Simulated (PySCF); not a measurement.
The aim was a calculation of C$_{2}$H$_{7}$O$_{2}$, charge +1, singlet, at a GFN2-xTB geometry with WB97X/6-31G (PySCF).

Input for PySCF:
```python
from pyscf import gto, scf, dft

mol = gto.M(
    atom='''
O     0.94252506   -0.38730969   -0.86405071
C     0.65499837    0.80417512   -0.13431585
C    -0.77264665    0.57361480    0.38757397
O    -0.82302888   -0.85937668    0.64821064
O    -0.82302888   -0.85937668    0.64821064
H     1.88719062   -0.47366135   -1.03570169
H     1.35686075    0.92709107    0.69543078
H     0.69795534    1.68283732   -0.78062733
H    -0.96521261    1.10967969    1.31661985
H    -1.51192339    0.84950994   -0.36536526
H    -0.03789511   -1.13539028   -0.01681437
H    -1.67705524   -1.25331484    0.39363000
''',
    basis='6-31g',
    charge=1,
    verbose=4,
)

mf = dft.RKS(mol)
mf.xc = 'wb97x'
mf.kernel()
mf.analyze()
```

It wrote (shortened):

```
PySCF version 2.14.0

[INPUT] verbose = 4
[INPUT] num. atoms = 12
[INPUT] num. electrons = 42
[INPUT] charge = 1
[INPUT] spin (= nelec alpha-beta = 2S) = 0
[INPUT] symmetry False subgroup None
[INPUT] Mole.unit = angstrom
[INPUT] Symbol           X                Y                Z      unit          X                Y                Z       unit  Magmom
[INPUT]  1 O      0.942525060000  -0.387309690000  -0.864050710000 AA    1.781114228939  -0.731909239490  -1.632819199636 Bohr   0.0
[INPUT]  2 C      0.654998370000   0.804175120000  -0.134315850000 AA    1.237767531337   1.519670732989  -0.253820170688 Bohr   0.0
[INPUT]  3 C     -0.772646650000   0.573614800000   0.387573970000 AA   -1.460090559563   1.083974872997   0.732408656310 Bohr   0.0
[INPUT]  4 O     -0.823028880000  -0.859376680000   0.648210640000 AA   -1.555299175808  -1.623986563038   1.224940580629 Bohr   0.0
[INPUT]  5 O     -0.823028880000  -0.859376680000   0.648210640000 AA   -1.555299175808  -1.623986563038   1.224940580629 Bohr   0.0
[INPUT]  6 H      1.887190620000  -0.473661350000  -1.035701690000 AA    3.566273416648  -0.895090227292  -1.957192540849 Bohr   0.0
[INPUT]  7 H      1.356860750000   0.927091070000   0.695430780000 AA    2.564095206672   1.751948214830   1.314173712793 Bohr   0.0
[INPUT]  8 H      0.697955340000   1.682837320000  -0.780627330000 AA    1.318944439778   3.180101646997  -1.475171859050 Bohr   0.0
[INPUT]  9 H     -0.965212610000   1.109679690000   1.316619850000 AA   -1.823987484877   2.096990700092   2.488050926666 Bohr   0.0
[INPUT] 10 H     -1.511923390000   0.849509940000  -0.365365260000 AA   -2.857121128424   1.605341126696  -0.690440276831 Bohr   0.0
[INPUT] 11 H     -0.037895110000  -1.135390280000  -0.016814370000 AA   -0.071611379360  -2.145576673693  -0.031774554257 Bohr   0.0
[INPUT] 12 H     -1.677055240000  -1.253314840000   0.393630000000 AA   -3.169175099367  -2.368421795453   0.743852894413 Bohr   0.0

WARN: Atoms [3 4] have the same coordinates

WARN: Atoms [4 3] have the same coordinates

Traceback (most recent call last):
  File "input.py", line 3, in <module>
  File "site-packages/pyscf/gto/mole.py", line 119, in M
  File "site-packages/pyscf/gto/mole.py", line 2624, in build
  File "site-packages/pyscf/gto/mole.py", line 2854, in dump_input
  File "site-packages/pyscf/gto/mole.py", line 2440, in enuc
  File "site-packages/pyscf/gto/mole.py", line 1545, in classical_coulomb_energy
RuntimeError: Ill geometry
```

Find the mistake and give the fix.

The line of atom 4 was pasted twice. The program stops before any SCF cycle: `RuntimeError: Ill geometry`. Mend: delete the second copy.
```diff
-O    -0.82302888   -0.85937668    0.64821064
```
The mended run converges to -230.43361 Eh.
